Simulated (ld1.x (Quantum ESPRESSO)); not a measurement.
## Which setting gave this result? (At, TM)

Base potential:

```json
{"Element": "At (Z = 85)", "Generator": "ld1.x (Quantum ESPRESSO) 7.5", "Type": "norm-conserving Troullier–Martins (Kleinman–Bylander form)", "Functional": "PBE", "Relativity": "fully relativistic", "Frozen core": "[Xe] 4f14 5d10", "Valence charge": "7", "Reference configuration": "6s2 6p5", "Partial waves": "6s (bound): rc 1.65 bohr; 6p (bound): rc 1.90 bohr", "Local potential": "the p channel", "Core correction": "none"}
```

Open shells are filled in proportion to 2j + 1 (rel_dist='average').

Cutoffs, loose and tight: the cutoffs (Ry, on a coarse ladder) from which the occupation-weighted sum of valence levels, in a spherical-Bessel basis at the reference potential, stays within 10 and 1 mRy of its value at 400 Ry. They do not see the model core or the augmentation charge, which bear on the density cutoff. Test errors are all-electron minus pseudo excitation energies from the reference, over the configurations 6s2 6p4; 6s2 6p3; 6s2 6p2; 6s1 6p5; 6s2 6p1; 6s1 6p6; 6s2 6p4.5; variants that change the core or the reference have their own tests.

Only the scale of all radii (base = 1) is moved:

| scale of all radii (base = 1) | cutoff, loose | cutoff, tight | bound ghosts | largest test error (meV) |
| --- | --- | --- | --- | --- |
| 0.81 | 140 Ry | 230 Ry | s | +4466 |
| 0.91 | 60 Ry | 120 Ry | s | +2123 |
| 1.03 | 30 Ry | 60 Ry | none | +746 |
| 1.27 | 30 Ry | 50 Ry | none | +614 |
| 1.39 | 25 Ry | 40 Ry | none | +605 |

Q: One more run gave cutoff, loose: 30 Ry; cutoff, tight: 55 Ry; bound ghosts: none; largest test error (meV): +589. Which value of the scale of all radii (base = 1) was used?

A: 1.15. The tight cutoff moves one way along this sweep, from 230 Ry at 0.81 to 40 Ry at 1.39, which places the run between 1.03 and 1.27.

Run times: 7 timed runs behind this took 2.2 to 3.6 s of wall time each (median 2.3 s), on one thread (processor not recorded).
